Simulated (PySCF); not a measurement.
# NMR parameters of (H2Ga-mu-SeMe)2

(H2Ga-mu-SeMe)2, C2H10Ga2Se2.

Bonds: Ga1-Se4, Ga1-Se9, Se4-C5, Se4-Ga6, Ga6-Se9, Se9-C10. Ga1 carries H2, H3; C5 carries H11, H12, H13; Ga6 carries H7, H8; C10 carries H14, H15, H16.

GIAO calculations in PySCF 2.14.0 with density-fitted response routines on the PBE0-D3(BJ)/def2-SVP structure: isolated species, non-relativistic, equivalent atoms averaged; basis pcSseg-1 (pcSseg-2 on Ga).

(1) Give the isotropic shieldings (ppm) with B3LYP, PBE, PBE0.

(2) And the chemical shifts, against references computed in the same way?

(3) Which part of the shielding of Se4/Se9 depends on the functional?

(4) What couplings does PBE/pcJ-1 (pcSseg-1 on Ga, pcSseg-1 on Se) (without the spin–dipole term) give?

Results:

(1) 
| atoms | environment | B3LYP | PBE | PBE0 |
| --- | --- | --- | --- | --- |
| Se4/Se9 | selenium bonded to C, 2 Ga | 1985 | 1960 | 2075 |
| Ga1/Ga6 | Ga bonded to 2 Se, 2 H | 1410 | 1370 | 1449 |
| C5/C10 | carbon bonded to Se, 3 H | 156.9 | 156.3 | 163.2 |
| H2/H3/H7/H8 | hydrogen on a Ga bonded to 2 Se | 26.14 | 25.68 | 26.03 |
| H11/H12/H13/H14/H15/H16 | hydrogen on a carbon bonded to Se | 29.05 | 28.81 | 28.93 |
| HOMO–LUMO gap (eV) | – | 6.36 | 4.96 | 6.78 |

(2) 
```csv
atoms,"nucleus, reference",B3LYP,PBE,PBE0
Se4/Se9,"$^{77}$Se, Me2Se",-304,-290,-305
Ga1/Ga6,"$^{71}$Ga, [Ga(H2O)6]3+",389,377,368
C5/C10,"$^{13}$C, TMS",22.4,23.7,21.2
H2/H3/H7/H8,"$^{1}$H, TMS",5.24,5.51,5.23
H11/H12/H13/H14/H15/H16,"$^{1}$H, TMS",2.33,2.38,2.34
```

(3) Diamagnetic: B3LYP 3001, PBE 3001, PBE0 3001 ppm; paramagnetic: B3LYP -1017, PBE -1041, PBE0 -926 ppm. The diamagnetic part, set mainly by inner electrons, hardly moves; the paramagnetic part goes with low-lying magnetically allowed excitations and carries the spread.

(4) $^{1}J$(C5,H11) = 139.3, $^{2}J$(H2,H3) = 29.0, $^{2}J$(H11,H12) = -9.7, $^{3}J$(H2,C5) = 5.6 Hz (averaged over equivalent pairs; isotopes $^{13}$C, $^{1}$H).

Relativistic effects, spin–orbit coupling among them, are left out; they matter for Ga, Se and for the light atoms bonded to it.

Cost: 4 timed runs behind this (inputs of 16 atoms) took 2.3 to 3.4 min of wall time each, on one thread of Intel Xeon at 2.7 GHz. Of these: B3LYP/pcSseg-1 Ga:pcSseg-2 NMR shielding, 2.3 min; PBE/pcSseg-1 Ga:pcSseg-2 NMR shielding, 2.5 min; PBE0/pcSseg-1 Ga:pcSseg-2 NMR shielding, 3.4 min. This isn't a like-for-like benchmark. The hosts were shared with other jobs.
